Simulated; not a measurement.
The gradient vanishes at this geometry of GaH5 (point group C2v).

```xyz
6

Ga    -0.5724     0.0000     0.0000
H      1.1228     0.0000     0.0000
H      0.8257     0.7516     0.7577
H     -1.1008     1.0343    -1.0260
H     -1.1008    -1.0343     1.0260
H      0.8257    -0.7516    -0.7577
```
Charge 0, spin multiplicity 1.

Is this stationary point a minimum or a saddle point for PBE/def2-TZVP, restricted as run? Give the evidence from the Hessian.

First-order saddle, 1318i cm⁻¹. Vibrational wavenumbers (cm⁻¹): 1318i, 573, 634, 674, 733, 1058, 1207, 1489, 1763, 1884, 1996, 2023. The lowest imaginary mode moves mainly H2, H3, H6. Stepping along it and relaxing lowers the energy by 0.92 eV: it ends as a complex of GaH3 + H2 (closest contact Ga1···H2 2.3 Å), SMILES [GaH3].[H][H]; an H2 unit (H2–H3 0.76 Å) sits side-on at Ga1, and the point group is then Cs (minimum of the loosely bound pieces).  At the end point: Distances between the pieces and their soft modes are only loosely converged.
